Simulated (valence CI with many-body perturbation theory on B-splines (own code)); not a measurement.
Results of a calculation; reference values are marked as such.
A CI+MBPT run for Cf⁹²⁺

Level of theory: valence CI with perturbative core correlation (CI+MBPT): four valence electrons over a frozen Dirac-Fock core [He], a basis of 6 s, 6 p, 5 d, 3 f, 1 g functions for each j, with the one-electron correlation potential Σ1 (screened to all orders), the two-electron term Σ2, the three-electron term Σ3, Breit, model QED; selected single and double excitations, second order for the rest, scaled by the run's own slope (own B-spline code, finite nucleus).

Command, and the settings that its task file holds:

```sh
python run_cv.py task.json out
```

```
atom Cf  Z=98  mass_number=251  rms_radius_fm=5.8435
core [He]
valence 2s2 2p2
avg = 1
basis = S
breit = 1
cap = 10000
capref = 1200
cscale = 1
de = 0.0
dress = 0
ecut = 512.0
eps = 2e-08
extrap = 1
h = 0.27
hh = 1
l2 = 3
lcore = 6
maxit = 60
n2 = 5
natural = 1
nlev = 20
nno = [3, 3, 3, 2, 1]
nroot = 26
nsp = [3, 3, 2, 1, 0]
pt2 = 1
qed = 1
rpa = 1
s1 = 1
s2 = 1
s3 = 1
screen = 1
tol = 2e-05
whole = 1
```

It took 4.6 s on 1 thread of Intel(R) Xeon(R) Platinum 8375C CPU @ 2.90GHz (Ice Lake), on a shared host.

Log. The first blocks belong to the next ion, which gives the ionisation energy. Fields: 2J, parity (1 odd), roots, reference size, generating configurations, candidates as configurations/state functions, variational space P, stored matrix elements, Davidson steps; e2 is the range of second-order energies in hartree. The first line gives the box (bohr), its intervals, the orbitals and the steps of their self-consistent field. Window is the range of levels sought, series limit the energy at which the first omitted orbital would enter, core excitation an estimate of the first excitation out of the core, left out the lowest levels not solved, and shifts from estimates the range by which levels moved from their first estimate, all in cm⁻¹.

```
rmax 0.6 intervals 51 orbitals 36 references ['2s2 2p2', '2s 2p3', '2p4'] scf 2 t 0.2
2J=1 par=1 roots 2 ref 40 generators 2 cand 653/925 P 522/775 nnz 0 it 0
2J=1 par=1 roots 2 ref 40 generators 2 cand 163/190 P 551/823 nnz 0 it 0
   second order: generators 2 cand 134/142 e2 -0.00000 -0.00000
reference levels 448, estimated 160, window 168574027 1/cm; series limit 251888951, core excitation 899089295
2J=0 par=0 roots 6 ref 28 generators 6 cand 700/923 P 2190/3177 nnz 7.6e+05 it 4
2J=0 par=0 roots 6 ref 28 generators 7 cand 431/605 P 2243/3261 nnz 8.1e+05 it 4
   second order: generators 10 cand 1166/1787 e2 -0.00000 -0.00000
2J=2 par=0 roots 5 ref 58 generators 5 cand 2167/6124 P 1269/3580 nnz 1.3e+06 it 4
2J=2 par=0 roots 5 ref 58 generators 6 cand 2057/6055 P 2221/6736 nnz 4e+06 it 5
   second order: generators 9 cand 1988/6790 e2 -0.00000 -0.00000
2J=4 par=0 roots 5 ref 64 generators 5 cand 1601/6049 P 1161/3584 nnz 1.5e+06 it 4
2J=4 par=0 roots 5 ref 64 generators 6 cand 1795/7666 P 2008/6822 nnz 4.9e+06 it 5
   second order: generators 9 cand 2302/10745 e2 -0.00001 -0.00000
2J=4 par=1 roots 5 ref 67 generators 4 cand 1585/5906 P 1155/3593 nnz 1.5e+06 it 4
2J=4 par=1 roots 5 ref 67 generators 4 cand 1284/4880 P 1918/6721 nnz 4.9e+06 it 5
   second order: generators 7 cand 1915/8629 e2 -0.00001 -0.00000
2J=2 par=1 roots 7 ref 62 generators 7 cand 2558/7704 P 1338/3585 nnz 1.3e+06 it 4
2J=2 par=1 roots 7 ref 62 generators 8 cand 2448/7630 P 2389/7053 nnz 4.4e+06 it 5
   second order: generators 11 cand 2100/7974 e2 -0.00001 -0.00000
2J=6 par=1 roots 2 ref 47 generators 2 cand 1408/6397 P 1183/3561 nnz 1.3e+06 it 4
2J=6 par=1 roots 2 ref 47 generators 2 cand 1117/5380 P 1768/6406 nnz 4.4e+06 it 4
   second order: generators 3 cand 788/5294 e2 -0.00000 -0.00000
2J=0 par=1 roots 4 ref 24 generators 4 cand 901/1241 P 2197/3327 nnz 8.5e+05 it 4
2J=0 par=1 roots 4 ref 24 generators 5 cand 744/1085 P 2251/3406 nnz 8.8e+05 it 4
   second order: generators 10 cand 1702/2676 e2 -0.00000 -0.00000
left out: unestimated 261459543, estimated 186691723, shifts from estimates -1 to 31
operators 0.1
```

The Davidson iterations converged. The settings are bad on purpose, so the numbers may not be properties of the ion.

No measured spectrum was set against this ion. As an estimate, large intervals hold to a few tenths of a per cent, small ones and those within an open d or f shell to about a per cent.

- Valence energy: -5510.756 hartree
- Ionisation energy: 36465 eV (NIST: 36500 ± 400 eV (theoretical))
- Reference configurations for the orbitals: 2s2 2p2, 2s 2p3, 2p4
- Radial orbitals: 36
- Box radius: 0.6276 bohr
- Largest variational space: 7053
- Lowest levels: (2s^2 2p1/2^2) J=0 0.00, (2s^2 2p1/2 2p3/2) J=1 402.60, (2s^2 2p1/2 2p3/2) J=2 403.69, (2s 2p1/2^2 2p3/2) J=2 438.84, (2s 2p1/2^2 2p3/2) J=1 448.57, (2s^2 2p3/2^2) J=2 811.07, (2s^2 2p3/2^2) J=0 818.20, (2s 2p1/2 2p3/2^2) J=2 [a] 839.09, (2s 2p1/2 2p3/2^2) J=3 842.38, (2s 2p1/2 2p3/2^2) J=0 850.76, (2s 2p1/2 2p3/2^2) J=1 [a] 853.13, (2s 2p1/2 2p3/2^2) J=2 [b] 853.32, (2s 2p1/2 2p3/2^2) J=1 [b] 853.89, (2p1/2^2 2p3/2^2) J=2 891.64 Ry

Levels are named by their leading jj configuration (3d3/2^4 stands for four electrons in 3d with j = 3/2), which in mixed levels can hold well under half, so a name can repeat and another be missing. Letters in brackets count levels of one name in rising energy.
